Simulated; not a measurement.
CH7GeNO can be A, `OC[NH][GeH3]`, or B, `C[NH][GeH2][OH]`.

Calculated with an electronic-structure code (gas phase, PBE0-D4/def2-TZVP geometries, no zero-point term in ΔE). CBS: MP2 limit from def2 TZ/QZ plus the TZ coupled-cluster correction, frozen cores. DFT in def2-TZVPP. B3LYP here is the variant with VWN-RPA as its local correlation; programs differ in this. For Ge outer-core shells are correlated without core-valence functions, which leaves a few kJ/mol of doubt a bond. Scalar relativity is left out up to krypton. Each species was taken in one conformer, which may not be the lowest.

(1) Which isomer does CCSD(T)/CBS put lower? Give the gap. (An estimate is asked.)

(2) Give E(B) − E(A) in kJ/mol with CCSD(T)/def2-TZVPP, B2PLYP, MP2/def2-TZVPP, PBE0-D4, CCSD/def2-TZVPP, B3LYP, PBE-D4. (Best estimate.)

Largest T1 diagnostic: 0.011.

## Answers

(1) Computed: B, by 99.5 kJ/mol.

(2) The program gave: CCSD(T)/def2-TZVPP -97.8, B2PLYP -99.8, MP2/def2-TZVPP -105.0, PBE0-D4 -90.8, CCSD/def2-TZVPP -97.9, B3LYP -95.4, PBE-D4 -89.5. None reverses the order clearly.

Wall-clock times of runs on species here (11 atoms): PBE-D4/def2-TZVPP single point (2 runs), 1.8 to 2.5 s each; CCSD(T)/def2-TZVPP single point (2 runs), 2.2 to 3.1 min each. They ran on 4 threads of Arm Neoverse V1 or Arm Neoverse V2. The hosts were shared, and the program was a development build.
